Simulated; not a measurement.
`C[Si](O)(S)BF` + HCl → `C[Si](O)(S)Cl` + `BF`  (cleavage of the Si–B bond)

Program: an electronic-structure code. Geometries: PBE0-D4/def2-TZVP. ΔE: electronic, gas phase. CCSD(T)/CBS adds triple-zeta CCSD(T) − MP2 to the extrapolated MP2 energy (def2 sets, frozen cores). This one scheme is used for every species. Functionals use def2-TZVPP. B3LYP here is the variant with VWN-RPA as its local correlation; programs differ in this. Each species was taken in one conformer, which may not be the lowest.

| level | ΔE (kJ/mol) | difference from CCSD(T)/CBS |
| --- | --- | --- |
| PBE-D4 | -128.4 | 15.4 |
| r2SCAN-D4 | -142.1 | 1.7 |
| PBE0-D4 | -136.2 | 7.6 |
| B3LYP-D4 | -140.8 | 3.0 |
| ωB97X-V | -142.3 | 1.5 |
| B2PLYP | -145.1 | -1.3 |
| PBE | -127.8 | 16.0 |
| r2SCAN | -142.3 | 1.5 |
| PBE0 | -135.8 | 8.0 |
| B3LYP | -139.4 | 4.4 |
| HF/def2-TZVPP | -157.1 | -13.3 |
| CCSD/def2-TZVPP | -141.1 | 2.7 |
| CCSD(T)/def2-TZVPP | -140.0 | 3.8 |
| HF/def2-QZVPP | -157.6 | -13.8 |
| MP2/def2-QZVPP | -154.7 | -10.9 |
| SCS-MP2/def2-QZVPP | -152.1 | -8.3 |
| CCSD(T)/CBS | -143.8 | 0 |

Largest T1 diagnostic among the species: 0.013.

From PBE to PBE0 (25 % exact exchange), in def2-TZVPP and without D4, ΔE moves by −8.1 kJ/mol. In def2-TZVPP, CCSD(T) changes the Hartree–Fock value by +17.1 kJ/mol (the triples alone add +1.1 kJ/mol) and MP2 changes it by +4.8 kJ/mol.

CCSD(T)/CBS has its own doubt, a few kJ/mol and more with outer-core shells, so smaller differences from it don't rank the levels.

Wall-clock times of runs on species here (2 to 12 atoms): PBE0-D4/def2-TZVPP single point (4 runs), 0.2 to 2.9 s each on 2 to 4 threads, plus one NVIDIA H100 GPU for one of the runs; PBE0-D4/def2-TZVP relaxation (4 runs), 0.65 to 29 s each on 2 to 4 threads, plus one NVIDIA H100 GPU for one of the runs. They ran on AMD EPYC 7R13 or Arm Neoverse V2 (where recorded). Some hosts and some GPUs were shared, and the program was a development build.
